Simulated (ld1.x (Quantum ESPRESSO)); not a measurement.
**Pseudopotential generation for ruthenium (Ru): PAW, LDA (PZ), scalar-relativistic.**

* Element: ruthenium (Ru)
* Generator: ld1.x (Quantum ESPRESSO) 7.5
* Type: PAW
* Functional: LDA (PZ)
* Relativity: scalar-relativistic
* Frozen core: [Kr]
* Valence charge: 8
* Reference configuration: 4d7 5s1 5p0
* Partial waves: 5s (bound): rcut 2.30, rcutus 2.70 bohr; 5s channel at 0.75 Ry: rcut 2.30, rcutus 2.70 bohr; 5p (bound, empty): rcut 3.15, rcutus 4.00 bohr; 5p channel at 2.15 Ry: rcut 3.15, rcutus 4.00 bohr; 4d (bound): rcut 1.35, rcutus 1.65 bohr; 4d channel at 1 Ry: rcut 1.35, rcutus 1.65 bohr; 4f channel at 0.05 Ry: rcut 3.65, rcutus 3.90 bohr; 4f channel at 1.3 Ry: rcut 3.65, rcutus 3.90 bohr
* Local potential: all-electron potential smoothed inside 3.40 bohr (lloc = -1)
* Core correction: Bessel-smoothed model core, default radius (core density twice the valence density)
* Augmentation charge: BESSEL, radius 1.50 bohr

Problem. Does this generation succeed?

Solution. No. ld1.x (Quantum ESPRESSO) 7.5 stopped with "compute_chi: n is too large": near the origin the numerical χ = (ε − T − V_loc)φ did not join its small-r series within 0.05 bohr.

Cost: the run behind this lasted 0.09 s of wall time on one thread (processor not recorded).
